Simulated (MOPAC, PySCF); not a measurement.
[Hf(OH)3(OCH3)], neutral singlet in the gas phase. 

Cartesian coordinates (Å):
```xyz
12

Hf    -0.3277     0.1425    -0.2078
O     -0.9859    -0.1429    -2.0146
H     -1.3538    -0.2554    -2.8985
O      0.6672     1.8105    -0.1225
H      1.1252     2.6576    -0.0764
O      0.8072    -1.3403     0.3331
H      1.3811    -2.0818     0.5576
O     -1.8393     0.2409     1.0073
C     -2.8988     0.2445     1.9102
H     -3.0154     1.2429     2.3934
H     -2.7446    -0.5060     2.7211
H     -3.8628     0.0011     1.4045
```
Charge 0, multiplicity 1.

All levels are single points at this geometry (BP86-D3(BJ)/def2-SVP); Pople sets use spherical d functions. Orbital energies aren't observables, and empty levels follow the basis.

BP86/6-31G* (LANL2DZ on Hf) in PySCF gives gap (eV) = 6.06.

Problem. Estimate the gap (eV) from each of these levels: B3LYP-D3(BJ)/def2-TZVP in PySCF; PBE-D3(BJ)/def2-TZVP in PySCF; TPSSh-D3(BJ)/def2-TZVP in PySCF; B3LYP/6-311+G** (LANL2DZ on Hf) in PySCF; B3LYP/6-31G* (LANL2DZ on Hf) in PySCF; B3LYP/LANL2DZ in PySCF; M06-2X/6-31G* (LANL2DZ on Hf) in PySCF; PBE/6-31G* (LANL2DZ on Hf) in PySCF; SVWN5/6-31G* (LANL2DZ on Hf) in PySCF; HF/6-31G* (LANL2DZ on Hf) in PySCF; PM6 in MOPAC; PM7 in MOPAC.

Solution. 
```json
[
 {"level": "B3LYP-D3(BJ)/def2-TZVP in PySCF", "gap (eV)": "7.35"},
 {"level": "PBE-D3(BJ)/def2-TZVP in PySCF", "gap (eV)": "5.64"},
 {"level": "TPSSh-D3(BJ)/def2-TZVP in PySCF", "gap (eV)": "6.84"},
 {"level": "B3LYP/6-311+G** (LANL2DZ on Hf) in PySCF", "gap (eV)": "7.36"},
 {"level": "B3LYP/6-31G* (LANL2DZ on Hf) in PySCF", "gap (eV)": "7.70"},
 {"level": "B3LYP/LANL2DZ in PySCF", "gap (eV)": "7.77"},
 {"level": "M06-2X/6-31G* (LANL2DZ on Hf) in PySCF", "gap (eV)": "10.05"},
 {"level": "PBE/6-31G* (LANL2DZ on Hf) in PySCF", "gap (eV)": "5.89"},
 {"level": "SVWN5/6-31G* (LANL2DZ on Hf) in PySCF", "gap (eV)": "5.84"},
 {"level": "HF/6-31G* (LANL2DZ on Hf) in PySCF", "gap (eV)": "13.91"},
 {"level": "PM6 in MOPAC", "gap (eV)": "7.96"},
 {"level": "PM7 in MOPAC", "gap (eV)": "11.79"}
]
```
